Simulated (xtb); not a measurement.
xtb input (GFN2-xTB):

```bash
xtb mol.xyz --gfn 2 --sp --chrg 0 --uhf 2
```
mol.xyz:
```
3

Hg     0.00000000     0.00000000     0.00000000
Cl    -0.00000000    -0.00000000    -2.28483868
Cl     0.00000000     0.00000000     2.28483868
```

Output:

```
           -------------------------------------------------
          |                Calculation Setup                |
           -------------------------------------------------

           -------------------------------------------------
          |                 G F N 2 - x T B                 |
           -------------------------------------------------

        Reference                      10.1021/acs.jctc.8b01176
      * Hamiltonian:
        H0-scaling (s, p, d)           1.850000    2.230000    2.230000
        zeta-weighting                 0.500000
      * Dispersion:
        s8                             2.700000
        a1                             0.520000
        a2                             5.000000
        s9                             5.000000
      * Repulsion:
        kExp                           1.500000    1.000000
        rExp                           1.000000
      * Coulomb:
        alpha                          2.000000
        third order                    shell-resolved
        anisotropic                    true
        a3                             3.000000
        a5                             4.000000
        cn-shift                       1.200000
        cn-exp                         4.000000
        max-rad                        5.000000

          ...................................................
          :                      SETUP                      :
          :.................................................:
          :  # basis functions                  24          :
          :  # atomic orbitals                  22          :
          :  # shells                            8          :
          :  # electrons                        16          :
          :  max. iterations                   250          :
          :  Hamiltonian                  GFN2-xTB          :
          :  restarted?                      false          :
          :  GBSA solvation                  false          :
          :  PC potential                    false          :
          :  electronic temp.          300.0000000     K    :
          :  accuracy                    1.0000000          :
          :  -> integral cutoff          0.2500000E+02      :
          :  -> integral neglect         0.1000000E-07      :
          :  -> SCF convergence          0.1000000E-05 Eh   :
          :  -> wf. convergence          0.1000000E-03 e    :
          :  Broyden damping             0.4000000          :
          :  net charge                          0          :
          :  unpaired electrons                  2          :
          ...................................................

 iter      E             dE          RMSdq      gap      omega  full diag
   1     -9.7753078 -0.977531E+01  0.753E+00    4.84       0.0  T
   2     -9.7782956 -0.298774E-02  0.507E+00    4.87       1.0  T
   3     -9.7789680 -0.672433E-03  0.908E-01    4.84       1.0  T
   4     -9.7792978 -0.329847E-03  0.349E-01    4.82       1.0  T
   5     -9.7793673 -0.694570E-04  0.273E-01    4.84       1.0  T
   6     -9.7793697 -0.235889E-05  0.109E-01    4.84       1.0  T
   7     -9.7793729 -0.321366E-05  0.656E-03    4.84       8.8  T
   8     -9.7793729 -0.833307E-10  0.861E-04    4.84      67.1  T
   9     -9.7793729  0.142757E-09  0.267E-04    4.84     216.6  T

   *** convergence criteria satisfied after 9 iterations ***

         #    Occupation            Energy/Eh            Energy/eV
      -------------------------------------------------------------
         1        2.0000           -1.0908196             -29.6827
       ...           ...                  ...                  ...
         3        2.0000           -0.5469546             -14.8834
         4        2.0000           -0.4743928             -12.9089
         5        2.0000           -0.4743928             -12.9089
         6        1.9871           -0.4687334             -12.7549
         7        1.5065           -0.4646356             -12.6434
         8        1.5065           -0.4646356             -12.6434
         9        1.0000           -0.2919704              -7.9449 (HOMO)
        10                         -0.1140716              -3.1040 (LUMO)
        11                         -0.1140716              -3.1040
        12                         -0.0135092              -0.3676
        13                         -0.0133930              -0.3644
        14                         -0.0133930              -0.3644
       ...                                ...                  ...
        22                          0.6352222              17.2853
      -------------------------------------------------------------
                  HL-Gap            0.1778988 Eh            4.8409 eV
             Fermi-level           -0.3338160 Eh           -9.0836 eV

 transition dipole moment (au) for excitation:           8           9
     X       Y       Z
  -0.0000   0.0000  -0.0000  total (au/Debye):    0.000   0.000
 dE (eV)             :    4.698
 oscillator strength :  0.56793E-11

 SCC (total)                   0 d,  0 h,  0 min,  0.004 sec
 SCC setup                      ...        0 min,  0.000 sec (  2.282%)
 Dispersion                     ...        0 min,  0.000 sec (  1.112%)
 classical contributions        ...        0 min,  0.000 sec (  0.445%)
 integral evaluation            ...        0 min,  0.001 sec ( 15.966%)
 iterations                     ...        0 min,  0.002 sec ( 38.664%)
 molecular gradient             ...        0 min,  0.001 sec ( 18.434%)
 printout                       ...        0 min,  0.001 sec ( 22.761%)

         :::::::::::::::::::::::::::::::::::::::::::::::::::::
         ::                     SUMMARY                     ::
         :::::::::::::::::::::::::::::::::::::::::::::::::::::
         :: total energy              -9.776866710427 Eh    ::
         :: gradient norm              0.117644808608 Eh/a0 ::
         :: HOMO-LUMO gap              4.840873725609 eV    ::
         ::.................................................::
         :: SCC energy                -9.779373139646 Eh    ::
         :: -> isotropic ES            0.009130691441 Eh    ::
         :: -> anisotropic ES          0.001154964332 Eh    ::
         :: -> anisotropic XC         -0.004635537442 Eh    ::
         :: -> dispersion             -0.002084928569 Eh    ::
         :: repulsion energy           0.002506429219 Eh    ::
         :: add. restraining           0.000000000000 Eh    ::
         :: total charge               0.000000000001 e     ::
         :::::::::::::::::::::::::::::::::::::::::::::::::::::

           -------------------------------------------------
          |                Property Printout                |
           -------------------------------------------------

    * Orbital Energies and Occupations

         #    Occupation            Energy/Eh            Energy/eV
      -------------------------------------------------------------
         1        2.0000           -1.0908196             -29.6827
         2        2.0000           -1.0847744             -29.5182
         3        2.0000           -0.5469546             -14.8834
         4        2.0000           -0.4743928             -12.9089
         5        2.0000           -0.4743928             -12.9089
         6        1.9871           -0.4687334             -12.7549
         7        1.5065           -0.4646356             -12.6434
         8        1.5065           -0.4646356             -12.6434
         9        1.0000           -0.2919704              -7.9449 (HOMO)
        10                         -0.1140716              -3.1040 (LUMO)
        11                         -0.1140716              -3.1040
        12                         -0.0135092              -0.3676
Note: The following floating-point exceptions are signalling: IEEE_UNDERFLOW_FLAG IEEE_DENORMAL
normal termination of xtb
        13                         -0.0133930              -0.3644
        14                         -0.0133930              -0.3644
        15                         -0.0131963              -0.3591
        16                         -0.0131963              -0.3591
        17                         -0.0131957              -0.3591
        18                         -0.0131957              -0.3591
        19                         -0.0100510              -0.2735
        20                         -0.0100510              -0.2735
       ...                                ...                  ...
        22                          0.6352222              17.2853
      -------------------------------------------------------------
                  HL-Gap            0.1778988 Eh            4.8409 eV
             Fermi-level           -0.3338160 Eh           -9.0836 eV

     #   Z          covCN         q      C6AA      α(0)
     1  80 Hg       1.635     0.144   291.462    29.620
     2  17 Cl       0.817    -0.072   101.308    15.398
     3  17 Cl       0.817    -0.072   101.308    15.398

 Mol. C6AA /au·bohr⁶  :       1380.438181
 Mol. C8AA /au·bohr⁸  :      90414.913926
 Mol. α(0) /au        :         60.414642

Wiberg/Mayer (AO) data.
largest (>0.10) Wiberg bond orders for each atom

 ---------------------------------------------------------------------------
     #   Z sym  total        # sym  WBO       # sym  WBO       # sym  WBO
 ---------------------------------------------------------------------------
     1  80 Hg   1.264 --     2 Cl   0.632     3 Cl   0.632
     2  17 Cl   0.929 --     1 Hg   0.632     3 Cl   0.297
     3  17 Cl   0.929 --     1 Hg   0.632     2 Cl   0.297
 ---------------------------------------------------------------------------

Topologies differ in total number of bonds
Writing topology from bond orders to xtbtopo.mol

molecular dipole:
                 x           y           z       tot (Debye)
 q only:        0.000       0.000       0.000
   full:        0.000      -0.000       0.000       0.000
molecular quadrupole (traceless):
                xx          xy          yy          xz          yz          zz
 q only:        1.345       0.000       1.345       0.000       0.000      -2.690
  q+dip:        3.700       0.000       3.700      -0.000      -0.000      -7.400
   full:        4.346       0.000       4.346      -0.000      -0.000      -8.691

           -------------------------------------------------
          | TOTAL ENERGY               -9.776866710427 Eh   |
          | GRADIENT NORM               0.117644808608 Eh/α |
          | HOMO-LUMO GAP               4.840873725609 eV   |
           -------------------------------------------------

------------------------------------------------------------------------
------------------------------------------------------------------------
 total:
 SCF:
```
